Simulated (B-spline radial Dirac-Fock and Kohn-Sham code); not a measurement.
## Levels of muonic ²⁷⁷Mt

Nucleus: ²⁷⁷Mt, Fermi distribution (skin thickness 2.3 fm), rms radius 6.0196 fm (empirical formula).

These are calculated numbers from a B-spline atomic structure program; the model is the Dirac equation of a negative muon with reduced mass in the field of a spherical finite nucleus, with the Uehling potential to all orders; nuclear polarisation, deformation, hyperfine structure, self-energy, higher-order vacuum polarisation, relativistic recoil and electron screening are left out. For strongly deformed nuclei the low levels mix with nuclear rotations, which this model lacks.

```
 level  binding (keV)  point nucleus, no QED (keV)  vacuum polarisation (keV)  ⟨r⟩ (fm)
 1s1/2          15210                        41600                     91.106       7.5
 2s1/2           5739                        10970                     31.726      20.1
 2p1/2           8082                        10970                     54.741      12.4
 2p3/2           7761                         8712                     51.019      13.0
 3s1/2           2921                         4600                     13.417      39.8
 3p1/2           3662                         4600                     19.499      29.8
 3p3/2           3582                         3927                     18.738      30.4
 3d3/2           3906                         3927                     22.544      22.9
 3d5/2           3783                         3780                     20.588      24.0
 4d3/2           2186                         2201                      9.939      46.6
 4d5/2           2137                         2138                      9.259      47.8
 4f5/2           2146                         2138                      8.484      40.5
 4f7/2           2117                         2109                      8.083      41.4
 5f5/2           1373                         1369                      4.376      71.3
 5f7/2           1358                         1354                      4.183      72.4
 5g7/2           1357                         1354                      3.707      63.0
 5g9/2           1349                         1345                      3.614      63.7
 6g7/2          942.7                        940.6                      2.093     101.1
 6g9/2          937.5                        935.5                      2.042     101.8
 6h9/2          937.3                        935.5                      1.789      90.1
6h11/2          933.9                        932.2                      1.762      90.7
```

Question: By how much does the finite nuclear size lower the 1s binding energy?

Answer: By 26490 keV, 63.67 % of the point-nucleus value (point value plus vacuum polarisation less the binding energy). The 1s orbit has ⟨r⟩ = 7.5 fm.
